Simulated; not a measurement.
Basis-set extrapolation for CH7NSSi2, SMILES `N[SiH]1[SiH2]CS1` (PBE0-D4/def2-TZVP geometry, frozen core). Multiplicity 1, RHF reference.

```csv
,def2-TZVPP,def2-QZVPP
HF,-1071.909625,-1071.943345
MP2 correlation,-0.799911,-0.860852
CCSD(T) correlation,-0.896215,not run
```

Energies in hartree. Use E(X) = E(∞) + A·exp(−7.88·√X) for Hartree–Fock and E(X) = E(∞) + B·X^(−2.97) for correlation, with X = 3 and 4, and add CCSD(T) minus MP2 of the smaller set to the MP2 limit.

What is the CCSD(T) energy at the basis-set limit?

HF limit: -1071.943345 + (-0.033720) × 0.13774 = -1071.94799. MP2 limit: -0.860852 + (-0.060941) × 0.74074 = -0.90599. Higher-order term: -0.896215 − (-0.799911) = -0.09630. Total: -1072.95028 hartree, 379.2 kJ/mol below CCSD(T)/def2-TZVPP.

Wall times of runs on this molecule (12 atoms): PBE0-D4/def2-TZVPP single point, 3.7 s; CCSD(T)/def2-TZVPP single point, 3.1 min. They ran on 4 threads of Arm Neoverse V2. The hosts were shared, and the program was a development build.
